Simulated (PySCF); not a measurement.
# Computed vibrations of [Ra(H2O)5]2+

[Ra(H2O)5]2+ (singlet). PySCF 2.14.0, RKS PBE0, Ra CRENBL with ECP78, O def2-SVP, H def2-SVP; non-relativistic Hamiltonian with scalar-relativistic core potentials where named; density fitting; no spin-orbit coupling. Central differences of gradients.

```xyz
16

Ra    0.0005    0.0000    0.0000
O    -0.0031    0.0000    2.8028
H     0.0055    0.7601    3.4030
H     0.0055   -0.7601    3.4030
O    -0.0031    0.0000   -2.8028
H     0.0055   -0.7601   -3.4030
H     0.0055    0.7601   -3.4030
O     2.7841    0.0000    0.0000
H     3.3848   -0.7601    0.0000
H     3.3848    0.7601    0.0000
O    -1.3922    2.4132    0.0000
H    -1.0494    3.3196    0.0000
H    -2.3534    2.5372    0.0000
O    -1.3922   -2.4132    0.0000
H    -2.3534   -2.5372    0.0000
H    -1.0494   -3.3196    0.0000
```

Run from Python with OMP_NUM_THREADS=4. Where DIIS fails, smearing, a level shift and second-order steps follow.
It took 3.9 min on 4 threads of AMD EPYC 7R43 64-Core Processor (Zen 3) (shared host).

Problem. What are the harmonic wavenumbers and infrared intensities?

Solution. Modes are labelled in C2v; negative numbers are unstable modes, those under 60 cm⁻¹ near the noise; a finer grid moves soft modes by up to 10 cm⁻¹.
```
cm⁻¹  km/mol  symmetry
-137       –        a2
 -53       –        a2
 -22       –        b1
  20     3.0        a1
  34     3.5        b1
  38     3.5        a1
  45     2.4        b1
  46     4.3        b2
  58     0.0        b2
  60     0.0        a2
  78     0.1        b2
 104     0.0        a2
 215     0.0        a1
 220     4.1        b2
 227     3.5        b1
 228     2.7        a1
 231     0.0        a1
 404     0.0        a2
 408    35.7        b1
 413     2.3        b1
 421     9.1        b2
 428     8.2        a1
 445   236.9        b1
 463   707.1        a1
 470   530.7        b2
 475     0.0        a2
 485   397.6        b2
1670   173.7        b2
1670     0.0        a1
1672   129.4        b1
1672   134.6        a1
1675     1.8        a1
3812   205.1        b1
3813   107.8        a1
3816   105.5        a1
3820   261.7        b2
3822     2.5        a1
3881    59.9        b1
3882   266.9        a1
3885   151.0        b1
3890     0.0        a2
3890   412.8        b1
```

Problem. Is this a minimum?

Solution. No: 2 unstable (and 1 more above −25 cm⁻¹, within the noise); the lowest moves the atoms so:
```
Ra   0.00  0.00  0.00
O    0.00  0.01  0.00
H   -0.28  0.00  0.02
H    0.28  0.00 -0.02
O    0.00 -0.01  0.00
H   -0.28  0.00 -0.02
H    0.28  0.00  0.02
O    0.00  0.00  0.00
H    0.00  0.00 -0.58
H    0.00  0.00  0.58
O    0.00  0.00  0.00
H    0.00  0.00  0.03
H    0.00  0.00 -0.08
O    0.00  0.00  0.00
H    0.00  0.00  0.08
H    0.00  0.00 -0.03
```
